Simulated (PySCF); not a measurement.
Isomers of C5H16BNOSi. Theory: PySCF 2.14.0, PBE0-D3(BJ)/def2-SVP geometry optimisation, gas phase. One conformer each; no zero-point energy, no entropy. No frequencies were run at this level. Point groups hold within 0.08 Å.

Question: Rank from lowest to highest electronic energy at this level (kcal/mol).
A. `[CH3:1][N:2]([CH3:3])[BH:4][O:5][Si:6]([CH3:7])([CH3:8])[CH3:9]` with N2–B4–O5–Si6 180°
B. `[CH3:1][N+:2]1([CH3:3])[BH2-:4][CH2:5][CH2:6][C@H:7]1[O:8][SiH3:9]` with C6–C7–O8–Si9 -64°, C1–N2–B4–C5 79°, N2–B4–C5–C6 19°, B4–C5–C6–C7 7°, C5–C6–C7–O8 -157°

Answer: A (0.0), B (83.7).

As drawn, the lower has an Si–C bond and a B–O bond, which the higher lacks.

```json
{"SMILES": "CN(C)BO[Si](C)(C)C", "E (Eh)": "-643.76871", "E rel (kcal/mol)": "0.0", "dipole (D)": "0.17", "point group": "C1", "A, B, C (MHz)": "2322, 634.2, 597.0"}
{"SMILES": "C[N+]1(C)[BH2-]CC[C@H]1O[SiH3]", "E (Eh)": "-643.63539", "E rel (kcal/mol)": "83.7", "dipole (D)": "3.88", "point group": "C1", "A, B, C (MHz)": "2127, 976.7, 798.9"}
```

Q: How do the relative energies change in single points at PBE0/pcSseg-1 (no added dispersion term) on the same geometries?

A: 
| SMILES | PBE0-D3(BJ)/def2-SVP (kcal/mol) | PBE0/pcSseg-1 (kcal/mol) | shift |
| --- | --- | --- | --- |
| CN(C)BO[Si](C)(C)C | 0.0 | 0.0 | 0.0 |
| C[N+]1(C)[BH2-]CC[C@H]1O[SiH3] | 83.7 | 87.7 | +4.0 |

Each column counts from its own lowest isomer. The order is unchanged; the largest shift is 4.0 kcal/mol.

Wall times with 25 atoms in the input: PBE0/pcSseg-1 NMR shielding (2 runs), 64 s to 1.7 min each; PBE0-D3(BJ)/def2-SVP geometry optimisation (2 runs), 3.7 to 10 min each. They ran on one thread of Arm Neoverse N1 or Arm Neoverse V2. Each time covers all that its run computed. The hosts were shared with other jobs.
